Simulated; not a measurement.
The gradient vanishes at this geometry of AlO(CH3) (point group C3v).

```xyz
6

Al     1.1948     0.0000    -0.2600
O      2.7758     0.0000    -0.6034
C     -0.7127     0.0000     0.1549
H     -1.3051     0.0000    -0.7708
H     -0.9764    -0.8924     0.7396
H     -0.9764     0.8924     0.7396
```
Charge 0, spin multiplicity 1.

**Question.** A frequency calculation with PBE/def2-TZVP, restricted follows. What does it show?

**Answer.** Minimum. Vibrational wavenumbers (cm⁻¹): 160, 160, 567, 669, 669, 1073, 1168, 1394, 1394, 2981, 3070, 3070.
